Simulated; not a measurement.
Program: an electronic-structure code.

Input file:

```yaml
crystal:
  periodic: [false, false, false]
  atoms:
    - { symbol: C, position_ang: [-0.65632, 0.410202, 1.291573] }
    - { symbol: C, position_ang: [0.083701, -0.143138, 0.097129] }
    - { symbol: Si, position_ang: [1.212277, -1.628654, 0.291202] }
    - { symbol: C, position_ang: [-0.058289, 0.430363, -1.122965] }
    - { symbol: "N", position_ang: [-0.84578, 1.521638, -1.401353] }
    - { symbol: H, position_ang: [-1.745069, 0.417638, 1.126911] }
    - { symbol: H, position_ang: [-0.478744, -0.17797, 2.196961] }
    - { symbol: H, position_ang: [-0.34971, 1.443303, 1.518038] }
    - { symbol: H, position_ang: [0.482172, -2.850046, 0.800625] }
    - { symbol: H, position_ang: [2.335944, -1.381091, 1.271215] }
    - { symbol: H, position_ang: [1.824761, -1.972822, -1.043058] }
    - { symbol: H, position_ang: [0.471529, 0.037493, -1.986986] }
    - { symbol: H, position_ang: [-0.91201, 1.890134, -2.331033] }
    - { symbol: H, position_ang: [-1.377163, 1.973648, -0.679359] }
basis:
  gaussian: { orbitals: "6-31G" }
hamiltonian:
  xc: pbe0
  dispersion: d4
neb:
  order_check: false
  images: 5
  f_tol: 0.05
  max_iterations: 8
  initial_path: idpp
  final_atoms:
    - { symbol: C, position_ang: [-0.70346751, 0.3161363, 1.67892559] }
    - { symbol: C, position_ang: [-0.15237642, 0.08639973, 0.29274738] }
    - { symbol: Si, position_ang: [1.13300252, -1.28039491, 0.12409813] }
    - { symbol: C, position_ang: [-0.58648018, 0.84362461, -0.74194506] }
    - { symbol: "N", position_ang: [-0.21022858, 0.78970019, -2.06271913] }
    - { symbol: H, position_ang: [-1.44338973, 1.12694763, 1.68158886] }
    - { symbol: H, position_ang: [-1.19881469, -0.57983093, 2.07861073] }
    - { symbol: H, position_ang: [0.08400791, 0.59031433, 2.39491064] }
    - { symbol: H, position_ang: [0.58586834, -2.61192877, 0.57959014] }
    - { symbol: H, position_ang: [2.35446844, -1.00493667, 0.96837459] }
    - { symbol: H, position_ang: [1.60468978, -1.45281113, -1.30073773] }
    - { symbol: H, position_ang: [-1.33584024, 1.61112607, -0.54382927] }
    - { symbol: H, position_ang: [-0.61578714, 1.41047242, -2.73631057] }
```

Command:

```bash
$ dft run input.yaml --threads 1 --pin off --max-ram 2048MiB --backend cpu --events-out ev --progress --plain --runs-dir out
```

**Question.** Does this input run?

**Answer.** The input was rejected before any iteration.

```
Error: invalid value for `neb.final_atoms`: lists 13 atoms but crystal.atoms has 14 — the final endpoint must contain the same atoms in the same order
```

The PBE0-D4/6-31G path search behind this (14 atoms in its input) lasted 0.03 s of wall time on one thread of Arm Neoverse V1. The host was shared, and the program was a development build.
